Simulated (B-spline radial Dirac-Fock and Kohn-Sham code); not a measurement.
## Neutral lawrencium: differential elastic cross section for electrons at 1.34 keV

The computed values come from a radial B-spline solver: relativistic (Dirac) partial waves in the static field of the Dirac-Fock atom with Furness-McCarthy exchange, without polarisation or absorption potentials.

```
θ (°)  dσ/dΩ (a₀²/sr)  Sherman function
    0             445             0.000
   10            16.8             0.000
   20            2.14            -0.022
   30           0.765            -0.002
   40           0.447             0.095
   50           0.269             0.091
   60           0.103            -0.170
   70          0.0914            -0.260
   80           0.188             0.051
   90           0.172             0.211
  100          0.0392             0.565
  110          0.0252            -0.689
  120           0.193            -0.218
  130           0.285            -0.123
  140           0.135            -0.105
  150         0.00803            -0.500
  160           0.269            -0.026
  170           0.812            -0.010
  180            1.10             0.000
```

The total elastic cross section is 11.6 a₀², the first transport cross section 2.25 a₀² and the second, weighted with (3/2) sin²θ, 2.26 a₀². The mean deflection is ⟨1 − cos θ⟩ = 0.193, and 8.2 % of the collisions scatter beyond 90°.

On this grid of angles the cross section has minima near 70°, 110°, 150°, from interference among the few low partial waves with large phase shifts.
